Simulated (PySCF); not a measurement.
Shifts of the heteroatoms

Atoms are numbered as in `[CH3:1][NH:2][C:3](=[O:4])[C:5]([F:6])([F:7])[F:8]`. Hydrogens are named by the atom that carries them.

Calculated, not measured (PySCF 2.14): shieldings: GIAO B97-2/pcSseg-2, geometry: PBE0-D3(BJ)/def2-TZVP. Rapidly exchanging positions averaged, non-relativistic Hamiltonian, isolated molecule, one computed conformer.

Q: Where does ¹⁹F resonate?

A: 
| atoms | environment | σ (ppm) | δ (ppm) |
| --- | --- | --- | --- |
| F6/F7/F8 | fluorine of a CF3 group | 264.8 | -78.4 |

Shieldings were converted by a linear fit to measured shifts: ¹⁹F: δ = 163.32 − 0.949σ +9.6 on sp3 carbon (rms 4.2 ppm, 161 shifts, 5.7 ppm with the 8 outliers that the fit left out vs CFCl3, solution or neat liquid). Occasional misses reach two or three times the rms, and more in compound classes unlike the fitted ones.

On a 600 MHz spectrometer ¹⁹F resonates near 564.6 MHz, so 1 ppm is 564.6 Hz.

Q: Predict the ¹⁵N NMR data.

A: 
```json
{"atoms": "N2", "environment": "amide-type nitrogen", "σ (ppm)": "147.3", "δ (ppm)": "-285.3"}
```

Shieldings were converted by a linear fit to measured shifts: ¹⁵N (scatter 6.4 ppm rms vs CH3NO2, solution or neat liquid). A few per cent of atoms miss by over 2 rms, more outside the fitted compound classes.

On a 600 MHz spectrometer ¹⁵N resonates near 60.8 MHz, so 1 ppm is 60.8 Hz.

Q: Predict the ¹⁷O NMR data.

A: 
| atoms | environment | σ (ppm) | δ (ppm) |
| --- | --- | --- | --- |
| O4 | amide-type carbonyl oxygen | -42.5 | 314.3 |

Shieldings were converted by a linear fit to measured shifts: ¹⁷O: δ = 274.03 − 0.947σ (rms 12.2 ppm, 99 shifts vs liquid water, solution or neat liquid). Occasional misses reach two or three times the rms, and more in compound classes unlike the fitted ones.

On a 500 MHz spectrometer ¹⁷O resonates near 67.8 MHz, so 1 ppm is 67.8 Hz.

Hydrogen bonding in solution shields acid and N–H amide carbonyl oxygens by tens of ppm.

Timing: the B97-2/pcSseg-2 NMR shielding run behind this (12 atoms in its input) needed 45 s on one thread of Arm Neoverse V2, with a peak memory of 1.5 GiB. The host was shared with other jobs, which can slow a run.
